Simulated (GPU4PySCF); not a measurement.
Al2(mu-Me)2(OMe)4 (C₆H₁₈Al₂O₄), SMILES C[O][Al]([O]C)[CH3].[O](C)[Al]([O]C)[CH3] (of the two monomers; the molecule is their bridged dimer), neutral, multiplicity 1.

Coordinates come from a ωB97X-D3(BJ)/def2-TZVP optimisation. The isomer is the one that the SMILES or the coordinates give; other isomers of the formula were not compared. One conformer was computed; it need not be the lowest.

These are PBE/def2-TZVPD in GPU4PySCF values and carry that method's errors.

Computed frontier levels, gap, dipole moment and polarisability:
```
Quantity                                                                                                           Value
---------------------------------------------------------------------------------------------  -------------------------
highest occupied level                                                                                          -6.09 eV
lowest empty level                                                                                              -0.84 eV
orbital gap                                                                                                      5.24 eV
dipole moment                                                                                                     0.80 D
quadrupole, principal values (traceless, Buckingham form, about the centre of nuclear charge)     -10.21, 0.81, 9.40 D·Å
mean static polarisability                                                                        142.4 bohr³ (21.11 Å³)
polarisability, principal values                                                               129.1, 144.7, 153.6 bohr³
```
